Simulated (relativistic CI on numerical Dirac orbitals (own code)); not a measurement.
**One change at a time: Lv⁸⁶⁺**

Base calculation: Dirac-Coulomb-Breit CI, orbitals from a KLI potential per configuration, QED by a radiative potential, unscaled Slater integrals.

CI space (outside the closed core [Ar]): 3d10 4s2, 3d10 4s 4p, 3d10 4p2, 3d10 4s 4d, 3d10 4s 4f, 3d10 4d2, 3d10 4f2, 3d10 4p 4d, 3d10 4p 4f, 3d10 4d 4f, 3d10 4s 5s, 3d10 4s 5p, 3d10 4s 5d, 3d10 4s 5f, 3d10 4s 5g, 3d9 4s2 4p, 3d10 4s 6s, 3d10 4s 6p, 3d10 4s 6d, 3d10 4s 6f, 3d9 4s2 4d, 3d10 4s 7s, 3d9 4s2 4f, 3d9 4s2 5s, 3d9 4s2 5p, 3d9 4s2 5d. Double excitations out of closed p, d and f shells are left out; levels of such configurations are missing from the list, as are those of other unlisted configurations, and high levels can miss mixing partners. These lack a partner that the ground configuration has and come out too high: 3d9 4s2 4p, 3d9 4s2 4d, 3d9 4s2 4f, 3d9 4s2 5s, 3d9 4s2 5p.

Variants: (1) QED terms removed. Shifts of the energy above 3d10 4s2 1S_0, in eV, for the lowest level and the first level of each name with at least 55 % of one term (blank where a level changes its place among those of its configuration and J or its character, or is not in the variant):

| Level | Base | Δ(1) |
| --- | --- | --- |
| 3d10 4s2 1S_0 | 0.00 | 0.00 |
| 3d10 4s 4p 3P°_0 | 193.48 | +6.50 |
| 3d10 4s 4p 3P°_1 | 210.02 | +6.50 |
| 3d10 4p2 3P_0 | 440.15 | +13.14 |
| 3d10 4s 4p 3P°_2 | 1400.79 | +6.84 |
| 3d10 4s 4p 1P°_1 | 1430.28 | +6.87 |
| 3d10 4p2 3P_1 | 1631.44 | +13.56 |
| 3d10 4p2 1D_2 | 1633.66 | +13.38 |
| 3d10 4s 4d 3D_1 | 1717.80 | +9.32 |
| 3d10 4s 4d 3D_2 | 1728.60 | +9.47 |
| 3d10 4p 4d 3F°_2 | 1921.64 | +16.04 |
| 3d10 4s 4d 3D_3 | 1924.51 | +8.99 |
| 3d10 4s 4d 1D_2 | 1940.00 | +9.02 |
| 3d10 4s 4f 3F°_2 | 2239.58 | +9.56 |
| 3d10 4s 4f 3F°_3 | 2243.42 | +9.57 |
| 3d10 4s 4f 3F°_4 | 2305.82 | +9.34 |
| 3d10 4s 4f 1F°_3 | 2315.77 | +9.44 |
| 3d10 4p 4f 3G_3 | 2452.13 | +16.28 |
| 3d10 4p2 3P_2 | 2840.55 | +13.93 |
| 3d10 4p2 1S_0 | 2857.14 | +13.94 |
| 3d10 4p 4d 3P°_0 | 3147.65 | +16.42 |
| 3d10 4p 4d 3P°_1 | 3149.94 | +16.42 |

At this charge energies of transitions that change n are usually good to better than 1 %, and those within a shell (Δn = 0) to a few per cent.

Ionisation energy from the two ground configurations alone: base 8972.58 eV; QED terms removed 8982.03 eV.

LS names give the leading component of a level, which can be under half, so a name can repeat, a term be missing and a line seem to break the LS rules.

Of two timed runs behind this, the shorter took 0.81 s of wall time and the longer 1.9 s, on one thread of Arm Neoverse V2. The hosts were shared with other jobs.
